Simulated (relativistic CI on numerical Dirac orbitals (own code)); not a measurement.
# Radial parameters of Cn⁸⁶⁺

Computed by Dirac-Coulomb-Breit CI, KLI orbitals optimised for each configuration, a model potential for QED, unscaled Slater integrals (own radial code, finite nucleus).

Slater integrals F^k, G^k are unscaled and averaged over j, outside the closed core [Ne]; ζ comes from projecting the Hamiltonian with its Breit term on Σ l·s of the shell.

- 3s2 3p6 3d8: F^2(3d,3d) = 983000, F^4(3d,3d) = 634090, ζ(3d) = 1.5531e+06 cm⁻¹; <r>(3d) = 0.1034, <r^2>(3d) = 0.01241 (bohr units).
- 3s2 3p5 3d9: ζ(3p) = 1.4884e+07, F^2(3p,3d) = 868460, G^1(3p,3d) = 936120, G^3(3p,3d) = 617010, ζ(3d) = 1.5469e+06 cm⁻¹; <r>(3p) = 0.1105, <r^2>(3p) = 0.0144, <r>(3d) = 0.1035, <r^2>(3d) = 0.01243 (bohr units).
- 3s2 3p4 3d10: F^2(3p,3p) = 845100, ζ(3p) = 1.4887e+07 cm⁻¹; <r>(3p) = 0.1105, <r^2>(3p) = 0.01441 (bohr units).

**Question.** Give the Racah parameters of the d shell in 3s2 3p6 3d8.

**Answer.** B = F²/49 − 5F⁴/441 = 12872 cm⁻¹ and C = 35F⁴/441 = 50325 cm⁻¹.

Averages of the first 10 configurations, taken without configuration mixing, which lowers the lowest level and can move excited configurations by several eV; other configurations of the list can lie among them:

| Configuration | Parity | States | Average energy above the lowest level (eV) |
| --- | --- | --- | --- |
| 3s2 3p6 3d8 | even | 45 | 397.0 |
| 3s2 3p5 3d9 | odd | 60 | 2262.2 |
| 3s2 3p4 3d10 | even | 15 | 4141.4 |
| 3s 3p6 3d9 | even | 20 | 4572.8 |
| 3p6 3d10 | even | 1 | 8768.6 |
| 3s2 3p6 3d7 4s | even | 240 | 4695.9 |
| 3s 3p5 3d10 | odd | 12 | 6435.0 |
| 3s2 3p6 3d7 4p | odd | 720 | 5575.0 |
| 3s2 3p6 3d7 4d | even | 1200 | 6292.2 |
| 3s2 3p4 3d9 4s | even | 300 | 8413.7 |

The run behind this took 2.9 s (wall time) on one thread (processor not recorded).
